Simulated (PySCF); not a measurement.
**Po⁺: excitation energy**

Po⁺ [Xe] 4f14 5d10 6s2 6p3 (4S) → Po⁺ [Xe] 4f14 5d10 6s1 6p4 (4P), as a difference of total energies. Computed with PySCF 2.14 in ANO-RCC-VTZP, with the spin-free X2C one-electron Hamiltonian (Gaussian nucleus). Correlated levels: valence: [Xe] 4f14 5d10 frozen; valence and next inner shell: [Kr] 4d10 4f14 frozen. The calculations carry no spin-orbit coupling.

| method | excitation energy (eV) |
| --- | --- |
| UHF | 11.474 |
| LDA | 12.083 |
| PBE | 11.938 |
| PBE0 | 11.877 |
| r2SCAN | 11.854 |
| M06-2X | 11.645 |
| TPSSh | 11.831 |
| r2SCAN0 | 11.821 |
| MP2 (valence) | 11.336 |
| SCS-MP2 (valence) | 11.306 |
| MP2 (valence and next inner shell) | 11.920 |
| SCS-MP2 (valence and next inner shell) | 11.779 |

Q: How much does correlation contribute at MP2 (valence and next inner shell)?

A: 11.920 − (11.474) = 0.446 eV, measured against UHF.

Spin-orbit coupling is strong in these open shells (close to jj coupling). The scalar numbers leave it out and a first-order estimate fails, so it can dominate the gap to the real levels.
